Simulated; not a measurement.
Values are calculated unless marked as measured or tabulated.
Coulomb parameter of the 5f shell of the mendelevium ion Md3+ in the model configuration [Rn] 5f11 7s1, as a second difference U = [E(n + 0.5) + E(n - 0.5) - 2 E(n)] / (0.5)^2 with all orbitals relaxed. "Bare": the charge of the atom changes with n. "Screened": the 7s shell takes up the change at fixed total charge, which measures U(5f,5f) + U(7s,7s) - 2 U(5f,7s). Code: a radial shooting solver on a logarithmic mesh with Libxc functionals. Model: scalar-relativistic Kohn-Sham, PBE, spin-unpolarised, spherical densities, finite nucleus; Fermi nuclear charge, rms radius 5.89 fm (estimated from 0.836 A^(1/3) + 0.57 fm).

| case | configuration | E - E(n) (eV) |
|---|---|---|
| start | [Rn] 5f11 7s1 | 0.000 |
| bare +0.5 | [Rn] 5f11.5 7s1 | -19.381 |
| bare -0.5 | [Rn] 5f10.5 7s1 | 23.596 |
| screened +0.5 | [Rn] 5f11.5 7s0.5 | -7.344 |
| screened -0.5 | [Rn] 5f10.5 7s1.5 | 8.656 |

U(bare) = 16.858 eV, U(screened by 7s) = 5.249 eV, against the Slater integral F0(5f,5f) = 24.684 eV with frozen orbitals.

Cost: 5 timed runs behind this needed 0.14 to 0.16 s of wall time each (median 0.16 s), on one thread (processor not recorded).
